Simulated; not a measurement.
Trial structure: TiCl3(OSiH3), multiplicity 1.

```xyz
9

Ti    -0.9313     0.9418     0.7104
Cl    -0.7621     3.0311     0.8332
Cl    -0.5299     0.2092     2.6613
Cl    -2.9613     0.4732     0.3896
O      0.0719     0.2024    -0.4434
Si     1.1104    -0.9699    -0.9140
H      2.1997    -1.0175     0.0144
H      1.5219    -0.6398    -2.3136
H      0.2808    -2.2304    -0.9378
```
Charge 0, spin multiplicity 1.

Level of theory: PBE0/def2-TZVP, unrestricted.

After 34 energy evaluations the energy has fallen by 36.27 kJ/mol with no bond made or broken, and the centre is tetrahedral. The bent Ti–O–Si unit straightens, which lengthens Ti1···Si6 (3.23 → 3.40 Å); this is a contact across the oxygen, not a bond, though at the start it falls just inside the distance cutoff. The end point (C3v): minimum.

Final geometry:
```xyz
9

Ti    -1.0132     0.9168     0.8806
Cl    -0.8420     2.9919     0.2302
Cl    -0.4648     0.7451     2.9849
Cl    -3.0532     0.2049     0.5806
O      0.0730    -0.0645    -0.0680
Si     1.1085    -1.0024    -0.9645
H      2.0697    -1.6457    -0.0384
H      1.8151    -0.1231    -1.9253
H      0.3069    -2.0228    -1.6799
```

No other multiplicity that converged ends lower. At the end point <S²> = 0.00. Bonds are judged by distance (1.2 times the sum of covalent radii, 1.32 for bridging hydrogen, 1.5 where pieces are held stiffly; atoms across a flat four-ring of two O, N, S or halogen bridges, and doubly bridged s-block atoms, are not joined).
